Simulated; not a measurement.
Values are calculated unless marked as measured or tabulated.
Rf+, 103 electrons, occupied as [Rn] 5f14 6d1 7s2.

Level of theory: Dirac Kohn-Sham, BLYP, spin-unpolarised, spherical densities, finite nucleus; open shells fill j = l - 1/2 first; Fermi nuclear charge, rms radius 5.95 fm (a radial shooting solver on a logarithmic mesh with Libxc functionals).

Energy parts (hartree):
| part | energy |
|---|---|
| total | -38714.3470 |
| kinetic | 51359.0388 |
| electron-nucleus | -103586.7274 |
| Hartree | 14120.3656 |
| exchange-correlation | -607.0239 |

Orbitals (lengths in bohr, moments of r in powers of bohr; <r^-3> diverges for s and p1/2):
| orbital | occ. | eigenvalue (hartree) | <r^-3> | <1/r> | small-component weight |
|---|---|---|---|---|---|
| 1s1/2 | 2 | -5774.803 | - | 155.8 | 1.71e-01 |
| 2s1/2 | 2 | -1133.183 | - | 40.68 | 4.13e-02 |
| 2p1/2 | 2 | -1099.811 | - | 40.87 | 4.17e-02 |
| 2p3/2 | 4 | -835.4671 | 55720 | 26.31 | 3.32e-02 |
| 3s1/2 | 2 | -297.0193 | - | 14.53 | 1.44e-02 |
| 3p1/2 | 2 | -281.1735 | - | 14.49 | 1.44e-02 |
| 3p3/2 | 4 | -218.3547 | 14610 | 10.61 | 1.19e-02 |
| 3d3/2 | 4 | -193.4763 | 2632 | 10.51 | 1.18e-02 |
| 3d5/2 | 6 | -181.8066 | 1864 | 9.848 | 1.12e-02 |
| 4s1/2 | 2 | -81.11009 | - | 6.223 | 5.49e-03 |
| 4p1/2 | 2 | -73.58851 | - | 6.126 | 5.40e-03 |
| 4p3/2 | 4 | -56.23853 | 4121 | 4.802 | 4.42e-03 |
| 4d3/2 | 4 | -44.42355 | 715.6 | 4.632 | 4.20e-03 |
| 4d5/2 | 6 | -41.42179 | 490.6 | 4.396 | 3.98e-03 |
| 4f5/2 | 6 | -25.85515 | 129.6 | 4.168 | 3.63e-03 |
| 4f7/2 | 8 | -25.00222 | 119.1 | 4.080 | 3.54e-03 |
| 5s1/2 | 2 | -19.41245 | - | 2.846 | 1.97e-03 |
| 5p1/2 | 2 | -16.21302 | - | 2.737 | 1.86e-03 |
| 5p3/2 | 4 | -11.55838 | 1097 | 2.223 | 1.48e-03 |
| 5d3/2 | 4 | -6.88598 | 165.9 | 2.007 | 1.24e-03 |
| 5d5/2 | 6 | -6.20637 | 111.2 | 1.909 | 1.16e-03 |
| 6s1/2 | 2 | -3.10437 | - | 1.191 | 4.91e-04 |
| 6p1/2 | 2 | -2.10782 | - | 1.068 | 4.02e-04 |
| 6p3/2 | 4 | -1.35521 | 161.9 | 0.8433 | 2.68e-04 |
| 5f5/2 | 6 | -0.97921 | 17.52 | 1.427 | 6.92e-04 |
| 5f7/2 | 8 | -0.86949 | 15.57 | 1.383 | 6.56e-04 |
| 7s1/2 | 2 | -0.45222 | - | 0.4136 | 6.51e-05 |
| 6d3/2 | 1 | -0.36174 | 10.38 | 0.5421 | 1.07e-04 |
| 6d5/2 | 0 | -0.32172 | 6.283 | 0.5015 | 9.06e-05 |
| 7p1/2 | 0 | -0.28105 | - | 0.3317 | 4.12e-05 |
| 7p3/2 | 0 | -0.21624 | 14.66 | 0.2735 | 2.94e-05 |

The highest occupied level is 6d3/2 at -9.843 eV. The electron density at the nucleus is 1.719e+07 e/bohr^3. Summed over all electrons, <r^2> = 71.51 bohr^2, which gives a Langevin (diamagnetic) susceptibility term of -56.6 x 10^-6 cm^3/mol.

Cost: the calculation behind this took 0.25 s of wall time on one thread (processor not recorded).
